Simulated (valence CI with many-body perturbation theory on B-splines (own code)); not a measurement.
Results of a calculation; reference values are marked as such.
Mc XLIV in three bases

Method: relativistic CI+MBPT: four valence electrons over a frozen Dirac-Fock core [Xe] 4f14, a basis of 7 s, 7 p, 8 d, 6 f, 4 g, 1 h functions for each j, with the one-electron correlation potential Σ1, the two-electron term Σ2, the three-electron term Σ3, Breit, model QED; selected CI, second order for the rest, scaled by the run's own slope (own B-spline code, finite nucleus).

The last digits are not significant, and no measured levels were compared; by estimate large intervals hold to a few tenths of a per cent, small ones and those within an open d or f shell to about a per cent. The list stops below the first excitations out of the core. Only levels of the ground parity were solved; by the run's estimate the other parity begins above the list, which can be wrong where configurations are misplaced. The start configuration was taken from a lighter ion of the sequence.

The reference run has the lowest level (5d3/2^4) J=0 and an ionisation energy of 1682.96 eV. Its largest variational space holds 17602 state functions.

Levels are named by their leading jj configuration (3d3/2^4 stands for four electrons in 3d with j = 3/2), which in mixed levels can hold well under half, so a name can repeat and another be missing. Letters in brackets count levels of one name in rising energy.

Changed runs:
A. basis 6 s, 6 p, 5 d, 5 f, 1 g
B. basis 5 s, 5 p, 4 d, 4 f

Excitation energies of the reference run in cm⁻¹, and shifts in cm⁻¹:

```
                    Level  Reference      A      B
      (5d3/2^3 5d5/2) J=1     355391   -273   -585
      (5d3/2^3 5d5/2) J=4     391537    -57   +433
      (5d3/2^3 5d5/2) J=2     399879   -120   +640
      (5d3/2^3 5d5/2) J=3     407771    -91   +768
(5d3/2^2 5d5/2^2) J=2 [a]     733745   -374   -435
(5d3/2^2 5d5/2^2) J=0 [a]     735842   -330   -741
(5d3/2^2 5d5/2^2) J=4 [a]     746583   -296   -189
(5d3/2^2 5d5/2^2) J=3 [a]     749535   -346   -144
    (5d3/2^2 5d5/2^2) J=5     762095   -209   +382
    (5d3/2^2 5d5/2^2) J=6     773035   -114   +750
    (5d3/2^2 5d5/2^2) J=1     774262   -219   +596
(5d3/2^2 5d5/2^2) J=3 [b]     781183   -156   +882
   Ionisation energy (eV)    1682.96  -0.08  -0.16
```

Run times: 3 timed runs behind this needed 74 s to 1.9 min of wall time each, on one thread of Arm Neoverse N1. The hosts were shared with other jobs, which can slow a run.
